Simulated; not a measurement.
`[SiH3]C[CH2][InH2]` + `B[SiH](O)[SiH3]` → `B[SiH]([SiH3])O[SiH3]` + `C[CH2][InH2]`  (ligand exchange at the Si–C bond)

Calculated with an electronic-structure code (gas phase, PBE0-D4/def2-TZVP geometries, no zero-point term in ΔE). CCSD(T)/CBS adds triple-zeta CCSD(T) − MP2 to the extrapolated MP2 energy (def2 sets, frozen cores). Functionals use def2-TZVPP. B3LYP here is the variant with VWN-RPA as its local correlation; programs differ in this. def2 core potentials past Kr. For In outer-core shells are correlated without core-valence functions, which leaves a few kJ/mol of doubt a bond. One conformer a species, not always the lowest.

`[SiH3]C[CH2][InH2]`:

Z-matrix (Å, degrees):
```
Si
C 1 1.868
H 1 1.487 2 115.8
H 1 1.487 2 112.0 3 126.5
H 1 1.513 2 105.5 3 -118.6
C 2 1.533 1 108.5 3 168.5
H 2 1.096 1 107.6 3 48.6
H 2 1.097 1 110.8 3 -67.3
In 6 2.185 2 109.8 1 -53.6
H 6 1.093 2 110.9 1 67.0
H 6 1.094 2 111.2 1 -174.3
H 9 1.727 6 122.6 2 129.4
H 9 1.733 6 116.5 2 -54.5
```

`B[SiH](O)[SiH3]`:

```xyz
11

B     1.995   -0.094    0.196
Si    0.248   -0.190   -0.740
O     0.059    1.027   -1.851
Si   -1.370   -0.054    0.978
H     2.719    0.855    0.147
H     2.301   -1.000    0.917
H     0.039   -1.527   -1.377
H    -0.776    1.067   -2.319
H    -1.139    1.118    1.866
H    -2.727    0.089    0.376
H    -1.347   -1.290    1.807
```

`B[SiH]([SiH3])O[SiH3]`:

Cartesian coordinates in Å:
```
B 1.354 1.235 -1.790
Si 0.815 0.183 -0.194
Si -0.260 -1.744 -1.038
O -0.175 0.992 0.846
Si -1.110 0.815 2.174
H 0.851 2.273 -2.101
H 2.174 0.765 -2.525
H 2.013 -0.307 0.553
H 0.715 -2.549 -1.822
H -1.404 -1.388 -1.921
H -0.778 -2.574 0.084
H -1.714 2.131 2.494
H -2.187 -0.178 1.914
H -0.294 0.347 3.326
```

`C[CH2][InH2]`:

Cartesian coordinates in Å:
```
C 0.375 -1.247 -0.456
C -0.668 -0.187 -0.127
In 0.111 1.672 0.662
H -0.082 -2.160 -0.851
H 0.956 -1.533 0.425
H 1.091 -0.895 -1.204
H -1.391 -0.563 0.605
H -1.259 0.069 -1.013
H -0.953 2.972 1.084
H 1.820 1.871 0.877
```

```json
{"level": "PBE-D4", "ΔE (kcal/mol)": "-21.3", "difference from CCSD(T)/CBS": "2.7"}
{"level": "r2SCAN-D4", "ΔE (kcal/mol)": "-24.1", "difference from CCSD(T)/CBS": "-0.1"}
{"level": "PBE0-D4", "ΔE (kcal/mol)": "-22.9", "difference from CCSD(T)/CBS": "1.1"}
{"level": "B3LYP-D4", "ΔE (kcal/mol)": "-26.5", "difference from CCSD(T)/CBS": "-2.5"}
{"level": "ωB97X-V", "ΔE (kcal/mol)": "-25.1", "difference from CCSD(T)/CBS": "-1.1"}
{"level": "ωB97M-V", "ΔE (kcal/mol)": "-24.3", "difference from CCSD(T)/CBS": "-0.3"}
{"level": "B2PLYP", "ΔE (kcal/mol)": "-26.9", "difference from CCSD(T)/CBS": "-2.9"}
{"level": "PBE", "ΔE (kcal/mol)": "-21.8", "difference from CCSD(T)/CBS": "2.2"}
{"level": "r2SCAN", "ΔE (kcal/mol)": "-24.1", "difference from CCSD(T)/CBS": "-0.1"}
{"level": "PBE0", "ΔE (kcal/mol)": "-23.3", "difference from CCSD(T)/CBS": "0.7"}
{"level": "B3LYP", "ΔE (kcal/mol)": "-27.5", "difference from CCSD(T)/CBS": "-3.5"}
{"level": "HF/def2-TZVPP", "ΔE (kcal/mol)": "-33.5", "difference from CCSD(T)/CBS": "-9.5"}
{"level": "MP2/def2-TZVPP", "ΔE (kcal/mol)": "-24.9", "difference from CCSD(T)/CBS": "-0.9"}
{"level": "SCS-MP2/def2-TZVPP", "ΔE (kcal/mol)": "-26.8", "difference from CCSD(T)/CBS": "-2.8"}
{"level": "CCSD/def2-TZVPP", "ΔE (kcal/mol)": "-26.1", "difference from CCSD(T)/CBS": "-2.1"}
{"level": "CCSD(T)/def2-TZVPP", "ΔE (kcal/mol)": "-24.9", "difference from CCSD(T)/CBS": "-0.9"}
{"level": "HF/def2-QZVPP", "ΔE (kcal/mol)": "-33.9", "difference from CCSD(T)/CBS": "-9.9"}
{"level": "MP2/def2-QZVPP", "ΔE (kcal/mol)": "-24.5", "difference from CCSD(T)/CBS": "-0.5"}
{"level": "SCS-MP2/def2-QZVPP", "ΔE (kcal/mol)": "-26.4", "difference from CCSD(T)/CBS": "-2.4"}
{"level": "HF/CBS(def2)", "ΔE (kcal/mol)": "-34.0", "difference from CCSD(T)/CBS": "-10.0"}
{"level": "MP2/CBS(def2)", "ΔE (kcal/mol)": "-24.0", "difference from CCSD(T)/CBS": "0.0"}
{"level": "CCSD/CBS(def2)", "ΔE (kcal/mol)": "-25.2", "difference from CCSD(T)/CBS": "-1.2"}
{"level": "CCSD(T)/CBS", "ΔE (kcal/mol)": "-24.0", "difference from CCSD(T)/CBS": "0"}
```

Largest T1 diagnostic among the species: 0.014.

In def2-TZVPP, CCSD(T) changes the Hartree–Fock value by +8.5 kcal/mol (the triples alone add +1.2 kcal/mol) and MP2 changes it by +8.6 kcal/mol. The D4 term adds +0.9 kcal/mol with B3LYP and +0.4 kcal/mol with PBE0; it sums over pairs of atoms, weighted by their polarisabilities, and B3LYP, whose exchange is more repulsive, gets the larger term. From PBE to PBE0 (25 % exact exchange), in def2-TZVPP and without D4, ΔE moves by −1.5 kcal/mol.

CCSD(T)/CBS has its own doubt, a few kJ/mol and more with outer-core shells, so smaller differences from it don't rank the levels.

Wall times of runs on species here (10 to 14 atoms): PBE-D4/def2-TZVPP single point (4 runs), 1.9 to 4.1 s each; r2SCAN-D4/def2-TZVPP single point (4 runs), 3.6 to 7.5 s each; wB97X-V/def2-TZVPP single point (4 runs), 6 to 12 s each; wB97M-V/def2-TZVPP single point (4 runs), 9 to 20 s each; PBE0-D4/def2-TZVP relaxation (4 runs), 35 s to 1.9 min each; CCSD(T)/def2-TZVPP single point (4 runs), 64 s to 11 min each. They ran on 2 to 4 threads of various Arm Neoverse and Intel Xeon processors (where recorded). Some hosts were shared, and the program was a development build.
